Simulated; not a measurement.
AlH2(OEt) (C₂H₇AlO). The state is a singlet with charge 0. Geometry PBE-D4/def2-SVP.

```xyz
11

Al   -0.948   -1.662   -1.338
C     0.765    0.036    0.577
C     0.185    1.444    0.692
O     0.016   -0.762   -0.282
H    -2.190   -2.462   -0.733
H    -0.561   -1.679   -2.887
H     0.805   -0.431    1.590
H     1.819    0.099    0.216
H     0.795    2.065    1.380
H     0.166    1.942   -0.298
H    -0.852    1.410    1.084
```

LC-ωPBE has ω = 0.4 bohr⁻¹. Another isomer (singlet) lies 1.29 eV lower at PBE0-D4/def2-TZVP; other spin states weren't run for this one.

(1) Estimate the orbital energies around the gap (eV) with PBE-D4/def2-SVP, PBE-D4/def2-TZVP, r2SCAN-D4/def2-TZVP, PBE0-D4/def2-SVP, LC-ωPBE/def2-TZVP.

Results:

(1) 
```csv
orbital,PBE-D4/def2-SVP,PBE-D4/def2-TZVP,r2SCAN-D4/def2-TZVP,PBE0-D4/def2-SVP,LC-ωPBE/def2-TZVP
HOMO−5,-9.21,-9.27,-9.62,-10.72,-13.73
HOMO−4,-8.81,-8.86,-9.22,-10.37,-13.34
HOMO−3,-8.73,-8.80,-9.13,-10.18,-13.19
HOMO−2,-7.30,-7.36,-7.67,-8.70,-11.63
HOMO−1,-6.70,-6.77,-7.05,-8.16,-11.02
HOMO,-6.02,-6.13,-6.43,-7.46,-10.28
LUMO,-1.56,-1.68,-1.31,-0.78,1.09
LUMO+1,0.08,-0.28,0.22,0.95,2.63
LUMO+2,0.94,0.49,1.09,1.74,3.35
LUMO+3,1.35,0.89,1.65,2.24,3.75
LUMO+4,1.96,1.48,2.29,2.86,4.12
LUMO+5,2.34,1.62,2.49,3.28,4.52
```

Wall times with 11 atoms in the input: PBE-D4/def2-SVP single point, 1.2 s; PBE0-D4/def2-SVP single point, 1.4 s; LC-wPBE/def2-TZVP single point, 2.7 s; PBE-D4/def2-TZVP single point, 2.7 s; r2SCAN-D4/def2-TZVP single point, 4.5 s. They ran on 2 threads of Arm Neoverse V1. The times give a sense of scale, and aren't a controlled comparison. The hosts were shared, and the program was a development build.
